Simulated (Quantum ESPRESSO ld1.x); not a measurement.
Values are calculated unless marked as measured or tabulated.
Task: The aim is the plutonium ion Pu+ in [Rn] 5f6 7s1. What will ld1.x (Quantum ESPRESSO 7.5) do with this input?

```
 &input
    zed=94.0,
    iswitch=1,
    rel=1,
    lsd=2,
    dft='PZ',
    config='[Rn] 5f6 7s1',
    prefix='ld1',
    max_out_wfc=37,
    file_charge='ld1.rho',
 /
```

Result: Refused. The program stops in ld1_readin with "lsd not correct": lsd takes 0 or 1.

Output (excerpt):

```
     Program LD1 v.7.5 starts

 %%%%%%%%%%%%%%%%%%%%%%%%%%%%%%%%%%%%%%%%%%%%%%%%%%%%%%%%%%%%%%%%%%%%%%%%%%%%%%
     Error in routine ld1_readin (1):
     lsd not correct
 %%%%%%%%%%%%%%%%%%%%%%%%%%%%%%%%%%%%%%%%%%%%%%%%%%%%%%%%%%%%%%%%%%%%%%%%%%%%%%

     stopping ...
```

Run on one thread of a shared host, so times are rough (Intel(R) Xeon(R) Processor @ 2.60GHz): 0.47 s of CPU time, 0.51 s wall.
